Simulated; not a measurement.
`[Br][SnH]([Br])[Br]` + `[Br][Zn][Br]` → `[Br][Sn]([Br])([Br])[Br]` + `[ZnH][Br]`  (redistribution)

Program: an electronic-structure code. Geometries: PBE0-D4/def2-TZVP. ΔE: electronic, gas phase. CCSD(T)/CBS adds triple-zeta CCSD(T) − MP2 to the extrapolated MP2 energy (def2 sets, frozen cores). Functionals use def2-TZVPP. def2 core potentials past Kr. For Br, Sn outer-core shells are correlated without core-valence functions, which leaves a few kJ/mol of doubt a bond. Scalar relativity is left out up to krypton.

`[Br][SnH]([Br])[Br]`:

Cartesian coordinates in Å:
```
Br 1.436 1.685 0.913
Sn -0.171 0.041 0.054
Br -0.008 0.024 -2.395
Br 0.490 -2.174 0.878
H -1.747 0.423 0.550
```

`[Br][Zn][Br]`:

```xyz
3

Br    0.410    2.042   -0.782
Zn   -0.001    0.000   -0.001
Br   -0.409   -2.042    0.783
```

`[Br][Sn]([Br])([Br])[Br]`:

Z-matrix (Å, degrees):
```
Sn
Br 1 2.446
Br 1 2.445 2 109.5
Br 1 2.446 2 109.5 3 120.0
Br 1 2.445 2 109.5 3 -120.0
```

`[ZnH][Br]`:

```xyz
3

Zn    0.115    0.188   -0.093
Br   -0.962   -1.574    0.780
H     0.847    1.386   -0.687
```

```tsv
level	ΔE (eV)
LDA (SPW92)	0.36
B97M-V	0.36
PBE0-D4	0.41
PBE	0.37
```

(1) What does CCSD(T)/CBS give? (Best estimate.)

Largest T1 diagnostic among the species: 0.012.

Results:

(1) The program gave: +0.49 eV. The listed levels differ from it by -0.13, -0.13, -0.08, -0.12 eV.

Leaving LDA and LC-ωPBE aside and taking each functional with its dispersion term where it has one, the values, not all of them listed here, spread over 0.23 eV, from BLYP-D4 to PBE-QIDH. In def2-TZVPP, CCSD(T) changes the Hartree–Fock value by −0.26 eV (the triples alone add −0.05 eV) and MP2 by −0.32 eV.

Wall-clock times of runs on species here (3 to 5 atoms): BLYP-D4/def2-TZVPP single point (4 runs), 1.3 to 11 s each on 2 to 4 threads; CCSD(T)/def2-TZVPP single point (2 runs), 13 s to 6 min each on 2 to 4 threads, plus one NVIDIA H100 GPU for one of the runs. They ran on AMD EPYC 7R13 or Intel Xeon at 2.5 GHz (where recorded). Some hosts and some GPUs were shared, and the program was a development build.
